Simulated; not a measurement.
Values are calculated unless marked as measured or tabulated.
Exchange energies: the exact (Fock) value of the Kohn-Sham orbitals and density-functional approximations, in hartree. Species: Ru3+ [Kr] 4d5; Bh [Rn] 5f14 6d5 7s2; B2+ [He] 2s1; Mg2+ [Ne]. Level of theory: non-relativistic Kohn-Sham, exchange-only LDA, spin-polarised, spherical densities, point nucleus (a radial shooting solver on a logarithmic mesh with Libxc functionals). Every spin shell is full or empty, so the densities are truly spherical. Functionals are evaluated on that one density, not self-consistently.

[
 {"functional": "exact", "Ru3+": "-128.209", "Bh": "-552.857", "B2+": "-3.19154", "Mg2+": "-15.5718"},
 {"functional": "LDA", "Ru3+": "-121.59", "Bh": "-534.48", "B2+": "-2.7656", "Mg2+": "-14.226"},
 {"functional": "PBEsol", "Ru3+": "-125.13", "Bh": "-544.05", "B2+": "-3.0135", "Mg2+": "-14.998"},
 {"functional": "revPBE", "Ru3+": "-127.83", "Bh": "-551.41", "B2+": "-3.1941", "Mg2+": "-15.575"},
 {"functional": "PW86", "Ru3+": "-128.02", "Bh": "-550.19", "B2+": "-3.2074", "Mg2+": "-15.675"},
 {"functional": "WC", "Ru3+": "-127.01", "Bh": "-549.83", "B2+": "-3.0866", "Mg2+": "-15.307"},
 {"functional": "AM05", "Ru3+": "-122.09", "Bh": "-535.30", "B2+": "-2.8594", "Mg2+": "-14.423"},
 {"functional": "SOGGA", "Ru3+": "-125.11", "Bh": "-544.02", "B2+": "-3.0078", "Mg2+": "-14.988"},
 {"functional": "G96", "Ru3+": "-128.61", "Bh": "-555.50", "B2+": "-3.1888", "Mg2+": "-15.602"},
 {"functional": "EV93", "Ru3+": "-127.93", "Bh": "-549.66", "B2+": "-3.3342", "Mg2+": "-15.846"},
 {"functional": "TPSS", "Ru3+": "-127.89", "Bh": "-550.13", "B2+": "-3.2037", "Mg2+": "-15.635"},
 {"functional": "SCAN", "Ru3+": "-128.45", "Bh": "-552.71", "B2+": "-3.1896", "Mg2+": "-15.634"}
]

Cost: 4 timed runs behind this took 0.18 to 0.76 s of wall time each, on one thread (processor not recorded).
